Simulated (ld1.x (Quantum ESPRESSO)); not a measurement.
Scattering properties, TM potential for zinc (Zn)

```
Element                 : Zn
Generator               : ld1.x (Quantum ESPRESSO) 7.5
Type                    : norm-conserving Troullier–Martins (Kleinman–Bylander form)
Functional              : PBE
Relativity              : scalar-relativistic
Frozen core             : [Ne] 3s2
Valence charge          : 18
Reference configuration : 3p6 3d9 4s0 4p0 (charge +3)
Partial waves           : 4s (bound, empty): rc 1.65 bohr; 3p (bound): rc 0.75 bohr; 3d (bound): rc 1.15 bohr
Local potential         : all-electron potential smoothed inside 1.45 bohr (lloc = -1)
Core correction         : none
```

The phase is arctan(r·u′/u) with u = r·R(r), unwrapped; energies in Ry, scanned from -11 to 5 Ry. A pole is an energy at which the radial function vanishes at the test radius. The pseudo phase is shifted by a multiple of π to meet the all-electron one at the reference energy, and phase errors are pseudo minus all-electron; the curves can meet again beyond the range given. Levels narrower than the energy grid can be missing from the lists of poles.

Q: For each channel, where are the poles, and over which energies does the pseudopotential scatter like the atom?

A:

```json
{"channel": "s", "radius (bohr)": "1.81", "reference energy (Ry)": "-2.61", "poles, all-electron": "2.38", "poles, pseudo": "-1.81, 2.90", "unbroken range about the reference energy with phases within 0.05 rad": "below -2.1", "phase error 1 Ry above the reference energy (rad)": "-2.884"}
{"channel": "p", "radius (bohr)": "1.81", "reference energy (Ry)": "-9.19", "poles, all-electron": "-9.11, 4.00", "poles, pseudo": "-9.11, 4.66", "unbroken range about the reference energy with phases within 0.05 rad": "below -2.4", "phase error 1 Ry above the reference energy (rad)": "+0.001"}
{"channel": "d", "radius (bohr)": "1.81", "reference energy (Ry)": "-3.73", "poles, all-electron": "-3.44", "poles, pseudo": "-3.43", "unbroken range about the reference energy with phases within 0.05 rad": "below -0.3", "phase error 1 Ry above the reference energy (rad)": "+0.004"}
```

Note: ghost state, extra bound levels that the all-electron valence spectrum of the same l lacks: s at -24.4 eV. A true bound ghost makes a file unfit for plane-wave use.

Phases in the d channel:

| E (Ry) | all-electron | pseudo |
| --- | --- | --- |
| -11.00 | 1.385 | 1.385 |
| -10.52 | 1.380 | 1.380 |
| -10.04 | 1.374 | 1.374 |
| -9.56 | 1.367 | 1.367 |
| -9.08 | 1.360 | 1.360 |
| -8.60 | 1.352 | 1.352 |
| -8.12 | 1.343 | 1.343 |
| -7.64 | 1.332 | 1.332 |
| -7.16 | 1.319 | 1.320 |
| -6.68 | 1.304 | 1.304 |
| -6.20 | 1.284 | 1.285 |
| -5.72 | 1.258 | 1.259 |
| -5.24 | 1.218 | 1.219 |
| -4.76 | 1.144 | 1.147 |
| -4.28 | 0.924 | 0.928 |
| -3.80 | -0.921 | -0.920 |
| -3.32 | -1.633 | -1.631 |
| -2.84 | -1.766 | -1.762 |
| -2.36 | -1.839 | -1.833 |
| -1.88 | -1.901 | -1.892 |
| -1.40 | -1.968 | -1.953 |
| -0.92 | -2.052 | -2.027 |
| -0.44 | -2.168 | -2.126 |
| 0.04 | -2.348 | -2.269 |
| 0.52 | -2.647 | -2.495 |
| 1.00 | -3.119 | -2.858 |
| 1.48 | -3.645 | -3.348 |
| 1.96 | -4.019 | -3.792 |
| 2.44 | -4.242 | -4.085 |
| 2.92 | -4.379 | -4.266 |
| 3.40 | -4.469 | -4.382 |
| 3.88 | -4.534 | -4.462 |
| 4.36 | -4.582 | -4.521 |
| 4.84 | -4.621 | -4.565 |

Time and hardware: the run behind this needed 2.4 s of wall time on one thread (processor not recorded).
